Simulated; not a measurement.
Worked example: the step energy

An elementary step of CH11NOSi, closed shell (CH₆Si ([CH3][SiH3]) + H₂O + NH₃ → SiNH₅ ([NH2][SiH3]) + CH₄ + H₂O; Si–C, H–N, H–O broken or loosened, Si–N, C–H, H–O formed or tightened). “Start” and “end” are the PBE0-D4/def2-TZVP structures reached by relaxing down either side of its saddle point, with the molecules still in contact.

Program: an electronic-structure code. Basis: def2-TZVPP and def2-QZVPP. Cores are frozen in the correlated methods.

Energies in eV:

| quantity | end | start |
| --- | --- | --- |
| Hartree–Fock, triple zeta (X = 3) | -12588.80519 | -12588.32232 |
| Hartree–Fock, quadruple zeta (X = 4) | -12589.30687 | -12588.80824 |
| MP2 correlation, X = 3 | -22.30166 | -22.40077 |
| MP2 correlation, X = 4 | -23.90749 | -24.00727 |
| CCSD(T) correlation, X = 3 | -24.56364 | -24.68141 |

**Question.** Work out the step energy at the basis limit: extrapolate Hartree–Fock as E(X) = E∞ + A exp(−7.88 √X) and the MP2 correlation as E(X) = E∞ + B X^−2.97 (the exponents that Neese and Valeev fitted for def2-TZVPP and QZVPP), then add CCSD(T) − MP2 in triple zeta.

**Answer.** Each step is linear, so take the differences first (end − start): Hartree–Fock -0.48287 (X = 3) and -0.49863 (X = 4); MP2 correlation 0.09911 and 0.09978; CCSD(T) correlation 0.11777.
Two points give E∞ = E(4) + w [E(4) − E(3)], with w = 1/(exp(7.88 (2 − √3)) − 1) = 0.1377 for Hartree–Fock and w = 1/((4/3)^2.97 − 1) = 0.7407 for the correlation.
Hartree–Fock: -0.49863 + 0.1377 × (-0.01576) = -0.5008 eV.
MP2 correlation: 0.09978 + 0.7407 × 0.00067 = 0.1003 eV.
CCSD(T) − MP2: 0.11777 − 0.09911 = 0.0187 eV.
Sum: -0.5008 + 0.1003 + 0.0187 = -0.3818 eV, or -8.80 kcal/mol. Plain CCSD(T) in triple zeta gives -0.3651 eV, so the larger basis shifts the result by -0.0167 eV.

T1 diagnostic: at most 0.011.

Labels in which every atom is bracketed show which atoms are joined, not bond orders.

For scale, one of the runs: CCSD(T)/def2-TZVPP, 289 basis functions, launched by `dft run in.yaml --threads 8 --pin off --events-out ev --progress --plain --max-ram 19148MiB`. Time: 100 s of wall clock on 8 CPU threads of an Arm Neoverse V2; the host was shared. Peak host memory: 9.2 GiB.
